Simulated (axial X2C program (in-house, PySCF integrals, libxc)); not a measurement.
**Excited states of MgRa by EOM-EE-CCSD**

Calculated with an in-house all-electron X2C program for linear molecules (integrals from PySCF): two-component X2C with atomic mean-field Coulomb and Gaunt terms, Gaussian nuclei, basis Ra dyall-acv3z, Mg dyall-acv3z with contracted cores.

R = 4.385 Å (near the PBE0 minimum at charge 0 of the determinant lowest at the starting distance; the state shown can have its own minimum elsewhere).

Hartree–Fock spinors of MgRa (one of each Kramers pair; a window near the gap, which can cut inner shells):

```
  ω  occupied  ε (eV)                     character
1/2       yes  -26.37                     100% Ra p
1/2       yes  -20.09                      99% Ra p
3/2       yes  -20.08                     100% Ra p
1/2       yes   -7.28    74% Mg s, 8% Ra s, 7% Ra p
1/2       yes   -4.32   70% Ra s, 16% Mg p, 6% Mg s
1/2        no    0.10   73% Ra p, 24% Mg p, 3% Ra s
3/2        no    0.13            80% Ra p, 20% Mg p
1/2        no    0.17  66% Ra s, 18% Mg p, 11% Ra p
1/2        no    0.20             94% Ra p, 3% Ra s
1/2        no    0.34   60% Ra p, 33% Mg p, 4% Ra d
3/2        no    0.37   50% Mg p, 44% Ra p, 6% Ra d
```

Vertical excitation energies from the closed-shell determinant state of MgRa:

```csv
Ω,excitation (eV),cm⁻¹,hole of the leading pair,particle of the leading pair,weight of the pair (for Ω = 0 its time-reversed partner can hold as much again),singles weight
0⁻,1.300,10483,"69% Ra sσ, 16% Mg pσ, 6% Mg sσ","50% Ra pπ, 17% Mg pπ, 12% Ra pσ",0.47,0.95
0⁺,1.364,11001,"69% Ra sσ, 16% Mg pσ, 6% Mg sσ","57% Ra pπ, 25% Mg pπ, 13% Ra dπ",0.47,0.95
1,1.387,11189,"67% Ra sσ, 16% Mg pσ, 8% Mg sσ","35% Ra pπ, 17% Mg pσ, 17% Ra pσ",0.76,0.95
2,1.530,12342,"66% Ra sσ, 16% Mg pσ, 8% Mg sσ","37% Mg pπ, 32% Ra pπ, 27% Ra dπ",0.92,0.94
1,1.563,12606,"61% Ra sσ, 15% Mg pσ, 12% Mg sσ","41% Mg pσ, 21% Ra pσ, 11% Ra dσ",0.72,0.94
0⁻,1.568,12649,"62% Ra sσ, 15% Mg pσ, 12% Mg sσ","35% Mg pσ, 18% Ra pσ, 14% Ra dπ",0.46,0.94
1,1.757,14172,"65% Ra sσ, 16% Mg pσ, 9% Mg sσ","41% Mg pπ, 41% Ra dπ, 13% Ra pπ",0.56,0.90
0⁻,1.826,14731,"71% Ra sσ, 16% Mg pσ","38% Ra dπ, 29% Ra dσ, 17% Ra pπ",0.48,0.97
0⁺,1.827,14738,"71% Ra sσ, 16% Mg pσ","60% Ra dπ, 29% Ra pπ, 7% Mg pπ",0.47,0.97
1,1.862,15015,"72% Ra sσ, 16% Mg pσ","45% Ra dσ, 24% Ra dπ, 14% Ra pσ",0.85,0.97
```

This point took 69 s on 1 thread of Arm Neoverse N1, with other jobs on the host.

Reference electrons by ω block (each with its −ω partner): 1/2: 30, 3/2: 14, 5/2: 5, 7/2: 1. 12 electrons of MgRa correlated (inner shells frozen), 88 natural virtual spinors (a truncated set); levels can be off by some tenths of an eV. Roots sought by Ω: (0: 5, 1: 4, 2: 3, 3: 1); rows need 60 % singles weight and stop where some Ω has no more roots. Missing are any skipped roots, higher Ω and states of a further excitation; these come out far too high here and may in truth be low or lowest. T1 of the reference 0.014 (Lee–Taylor). Number of frozen shells: Ra 5 s, 4 p, 3 d, 1 f; Mg 2 s, 1 p.
